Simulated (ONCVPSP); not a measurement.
**Scattering properties, ONCV potential for U**

* Element: uranium (U)
* Generator: ONCVPSP 4.0.1
* Type: optimised norm-conserving Vanderbilt (ONCV)
* Functional: PBE
* Relativity: scalar-relativistic
* Frozen core: [Xe] 4f14 5d10
* Valence charge: 14
* Reference configuration: 5f3 6s2 6p6 6d1 7s1 (charge +1)
* Partial waves: 6s+7s: rc 2.35 bohr, ncon 4, nbas 9, qcut 5.8 1/bohr, 2 projectors; 6p: rc 2.35 bohr, ncon 4, nbas 7, qcut 4.7 1/bohr, 1 projector; 6d: rc 3.50 bohr, ncon 5, nbas 9, qcut 4.1 1/bohr, 2 projectors, debl 2.2 Ha; 5f: rc 1.55 bohr, ncon 5, nbas 9, qcut 12.4 1/bohr, 2 projectors, debl 3 Ha
* Local potential: polynomial inside 1.45 bohr (lpopt 4, dvloc0 -1 Ha)
* Core correction: Teter function, fcfact 4.5, rcfact 1.75

The phase is arctan(r·R′/R) of the radial function R(r), unwrapped; energies in Ha, scanned from -3 to 5 Ha. A pole is an energy at which the radial function vanishes at the test radius. The pseudo phase is shifted by a multiple of π to meet the all-electron one at the reference energy, and phase errors are pseudo minus all-electron; the curves can meet again beyond the range given. Levels narrower than the energy grid can be missing from the lists of poles.

| channel | radius (bohr) | reference energy (Ha) | poles, all-electron | poles, pseudo | unbroken range about the reference energy with phases within 0.05 rad | phase error 1 Ha above the reference energy (rad) |
| --- | --- | --- | --- | --- | --- | --- |
| s | 2.39 | -0.34 | -1.77, 3.13 | -1.77, 0.94, 3.13 | below 0.9 | -0.011 |
| p | 2.39 | -1.08 | -0.54, 4.58 | -0.58, 0.70 | below -0.2 | -0.080 |
| d | 3.54 | -0.29 | -0.05, 1.97 | -0.05, 1.97, 4.18 | below 3.0 | -0.023 |
| f | 1.57 | -0.34 | 0.91 | 0.91 | the whole range | +0.000 |

Note: no bound ghost flagged; GHOST(+) flagged for s at 26.1 eV.

Phases in the d channel:

```tsv
E (Ha)	all-electron	pseudo
-2.98	1.432	1.432
-2.76	1.425	1.425
-2.54	1.417	1.417
-2.32	1.407	1.407
-2.10	1.396	1.396
-1.88	1.381	1.381
-1.66	1.363	1.363
-1.44	1.338	1.338
-1.22	1.302	1.302
-1.00	1.244	1.244
-0.78	1.126	1.125
-0.56	0.733	0.732
-0.34	-0.928	-0.928
-0.12	-1.497	-1.497
0.10	-1.684	-1.684
0.32	-1.859	-1.861
0.54	-2.258	-2.267
0.76	-3.634	-3.653
0.98	-4.324	-4.328
1.20	-4.513	-4.514
1.42	-4.600	-4.601
1.64	-4.654	-4.655
1.86	-4.695	-4.695
2.08	-4.731	-4.731
2.30	-4.766	-4.767
2.52	-4.809	-4.811
2.74	-4.872	-4.881
2.96	-4.994	-5.039
3.18	-5.412	-5.905
3.40	-7.029	-7.441
3.62	-7.543	-7.681
3.84	-7.677	-7.769
4.06	-7.739	-7.826
4.28	-7.776	-7.882
4.50	-7.803	-7.985
4.72	-7.824	-8.889
4.94	-7.841	-10.754
```

The phases are scanned on a grid, which can step over a narrow ghost, so a range of agreement may be shorter than given.

Timing: the ONCVPSP run behind this took 6.5 s on one thread (processor not recorded).
